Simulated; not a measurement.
All-electron atom: Nb4+ in [Ar] 3d10 4s1.5 4p6 4d1 5d0.5 (fractional occupations, a model configuration).

Calculated with a radial shooting solver on a logarithmic mesh with Libxc functionals: scalar-relativistic Kohn-Sham, SCAN, spin-polarised, spherical densities, finite nucleus; open shells are filled with parallel spins first (spin-orbit coupling, left out, can overturn this in heavy ions); meta-GGA in the generalised Kohn-Sham scheme; Fermi nuclear charge, rms radius 4.324 fm.

Energy parts (eV):
| part | energy |
|---|---|
| total | -103834.712 |
| kinetic | 106918.850 |
| electron-nucleus | -248217.185 |
| Hartree | 40668.778 |
| exchange-correlation | -3205.156 |

Orbitals (lengths in bohr, moments of r in powers of bohr; <r^-3> diverges for s and p1/2):
| orbital | occ. | eigenvalue (eV) | <1/r> | <r> | <r^-3> |
|---|---|---|---|---|---|
| 1s up | 1 | -18904.50 | 42.39 | 0.03610 | - |
| 1s down | 1 | -18904.36 | 42.39 | 0.03610 | - |
| 2s up | 1 | -2703.874 | 9.543 | 0.1579 | - |
| 2s down | 1 | -2703.598 | 9.543 | 0.1579 | - |
| 2p up | 3 | -2417.057 | 9.272 | 0.1377 | 2347 |
| 2p down | 3 | -2416.798 | 9.272 | 0.1377 | 2347 |
| 3s up | 1 | -501.0138 | 3.265 | 0.4418 | - |
| 3s down | 1 | -500.8122 | 3.263 | 0.4418 | - |
| 3p up | 3 | -406.2701 | 3.098 | 0.4448 | 385.8 |
| 3p down | 3 | -406.0166 | 3.097 | 0.4447 | 385.5 |
| 3d up | 5 | -252.3387 | 2.857 | 0.4323 | 50.58 |
| 3d down | 5 | -251.9629 | 2.858 | 0.4320 | 50.60 |
| 4s up | 1 | -111.1423 | 1.198 | 1.130 | - |
| 4s down | 0.5 | -109.0232 | 1.198 | 1.131 | - |
| 4p up | 3 | -85.3183 | 1.080 | 1.235 | 57.49 |
| 4p down | 3 | -83.2160 | 1.080 | 1.236 | 57.53 |
| 4d up | 1 | -47.6268 | 0.8440 | 1.550 | 5.257 |
| 5d up | 0.5 | -20.9399 | 0.3466 | 3.784 | 1.068 |

The highest occupied level is 5d up at -20.940 eV. The spin density at the nucleus is 59.70 e/bohr^3 (1s 0.34, 2s -0.13, 3s 0.67, 4s 58.82). The density falls to 0.001 e/bohr^3 at r = 3.87 bohr. The electron density at the nucleus is 8.396e+04 e/bohr^3 (large components only). Spin moment in Bohr magnetons: 2. Summed over all electrons, <r^2> = 27.63 bohr^2, which gives a Langevin (diamagnetic) susceptibility term of -21.9 x 10^-6 cm^3/mol.

Empty levels of this run are not shown, since the potential may be unsettled where no density lies.

Time and hardware: the calculation behind this needed 0.2 s of wall time on one thread (processor not recorded).
